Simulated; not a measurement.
Input (CCSD(T)/aug-cc-pV(D+d)Z):
A basis named .json is the Basis Set Exchange file of that set.

Input:
```yaml
crystal:
  periodic: [false, false, false]
  atoms:
    - {symbol: C, position_ang: [-0.03474644, -0.01975027, -1.05084796]}
    - {symbol: S, position_ang: [-0.03139027, -0.00932647, 0.50594900]}
    - {symbol: H, position_ang: [0.71072294, 0.26772505, -1.79009618]}
basis:
  gaussian:
    orbitals: aug-cc-pV_D+d_Z.json
total_charge: -1
magnetization: {spin_polarized: true, initial_magnetization: 2}
correlation: {method: ccsd_t, electrons: outside_noble_gas}
```

Output:

```
Functional definition: HF
integrals: 0.06 GiB planned
634 factors; integrals over basis functions are off by at most 9.8e-4 eV
mean field: 0.15 GiB planned
mean field evaluation 1: about -11860.1662 eV, gradient 1.2e1 eV
mean field evaluation 2: about -11860.1798 eV, gradient 1.2e1 eV
mean field evaluation 4: about -11861.6081 eV, gradient 2.3e0 eV
mean field evaluation 8: about -11861.7775 eV, gradient 2.2e-1 eV
mean field evaluation 16: about -11860.1675 eV, gradient 1.2e1 eV
mean field evaluation 32: about -11860.9046 eV, gradient 6.5e-3 eV
mean field evaluation 64: about -11859.6025 eV, gradient 4.2e0 eV
mean field evaluation 96: about -11860.6238 eV, gradient 3.9e0 eV
mean field evaluation 128: about -11859.8919 eV, gradient 7.1e-1 eV
mean field evaluation 160: about -11858.8679 eV, gradient 1.1e0 eV
mean field evaluation 192: about -11858.9256 eV, gradient 1.3e-3 eV
mean field evaluation 224: about -11858.4727 eV, gradient 3.6e-4 eV
mean field evaluation 256: about -11858.3586 eV, gradient 3.1e-2 eV
mean field evaluation 288: about -11858.3124 eV, gradient 1.6e0 eV
mean field evaluation 320: about -11857.9241 eV, gradient 7.6e-1 eV
mean field evaluation 352: about -11854.8603 eV, gradient 1.7e1 eV
mean field evaluation 384: about -11859.9723 eV, gradient 1.9e0 eV
mean field evaluation 416: about -11859.5622 eV, gradient 8.3e-2 eV
mean field evaluation 448: about -11858.4790 eV, gradient 8.5e0 eV
mean field -11861.77921333 eV, -435.9123458870 hartree, gradient 2.3e-6 eV, S^2 2.047259; 11 other end points of the search recorded, 0 dependent functions left out
determinant -11861.77921333 eV, -435.9123458870 hartree, with singles and doubles -11869.50158075 eV, -436.1961376554 hartree
determinant -11860.90458780 eV, -435.8802039919 hartree, with singles and doubles -11868.56372944 eV, -436.1616722555 hartree
determinant -11860.05164586 eV, -435.8488589535 hartree, with singles and doubles -11867.37095995 eV, -436.1178387853 hartree
determinant -11860.00376982 eV, -435.8470995417 hartree, with singles and doubles -11867.75671480 eV, -436.1320150145 hartree
determinant -11858.92562750 eV, -435.8074785421 hartree, with singles and doubles -11866.50645432 eV, -436.0860687892 hartree
determinant -11858.86437731 eV, -435.8052276391 hartree, with singles and doubles -11866.60936210 eV, -436.0898505804 hartree
determinant -11858.47269613 eV, -435.7908336213 hartree, with singles and doubles -11865.03448917 eV, -436.0319750677 hartree
determinant -11858.35877967 eV, -435.7866472685 hartree, with singles and doubles -11864.91437007 eV, -436.0275607723 hartree
6 core orbitals not correlated
reference -11861.77921333 eV, -435.9123458870 hartree; 7, 5 occupied and 51, 53 virtual orbitals, 634 factors
second order -6.97811939 eV of doubles, -0.00000000 eV of singles
coupled cluster: 0.20 GiB planned
cycle   1  -7.72304900 eV  change   -6.8e-4 eV  update   1.7e-3
cycle   2  -7.72363915 eV  change   -5.9e-4 eV  update   1.2e-3
cycle   3  -7.72350817 eV  change    1.3e-4 eV  update   6.6e-4
cycle   4  -7.72342980 eV  change    7.8e-5 eV  update   3.0e-4
cycle   5  -7.72380614 eV  change   -3.8e-4 eV  update   1.3e-4
cycle   6  -7.72399304 eV  change   -1.9e-4 eV  update   6.2e-5
cycle   7  -7.72396764 eV  change    2.5e-5 eV  update   3.6e-5
cycle   8  -7.72392394 eV  change    4.4e-5 eV  update   1.8e-5
cycle   9  -7.72391823 eV  change    5.7e-6 eV  update   7.0e-6
perturbative correction -0.32584724 eV, -0.0119746653 hartree
Total energy: -11869.82897880 eV, -436.2081693117 hartree
```

This state (charge -1, triplet) is run at the relaxed geometry of the species with charge 0 and multiplicity 2.
